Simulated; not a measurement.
Np35+, 58 electrons, occupied as [Kr] 4d10 4f12. Method: non-relativistic Kohn-Sham, PBE, spin-polarised, spherical densities, point nucleus; open shells are filled with parallel spins first (spin-orbit coupling, left out, can overturn this in heavy ions); relativity is left out, which matters for an element this heavy; computed with a radial shooting solver on a logarithmic mesh with Libxc functionals.

Normalised radial functions P(r) = r R(r), r in bohr:

```
   r/bohr * 4d up (the largest magnitude, 1.94, reaches the edge; | marks zero)
0.0009887                             *
 0.001257                             *
 0.001598                             *
 0.002048                             *
 0.002603                             *
 0.003309                             *
 0.004207                             *
  0.00539                             *
 0.006853                             *
 0.008711                             *
  0.01116                             *
  0.01419                             |*
  0.01804                             |*
  0.02293                             | *
  0.02939                             |   *
  0.03736                             |     *
   0.0475                             |        *
  0.06086                             |            *
  0.07737                             |               *
  0.09836                             |               *
    0.125                             |           *
   0.1602                             |*
   0.2037                 *           |
    0.259      *                      |
   0.3318  *                          |
   0.4218       *                     |
   0.5363                *            |
   0.6817                        *    |
   0.8736                            *|
    1.111                             *
```

4d up: eigenvalue -1819.0 eV, 1 radial node at r = 0.164 bohr, <r> = 0.343 bohr, 90 % of the charge inside 0.502 bohr.

Time and hardware: the calculation behind this took 0.18 s (wall time) on one thread (processor not recorded).
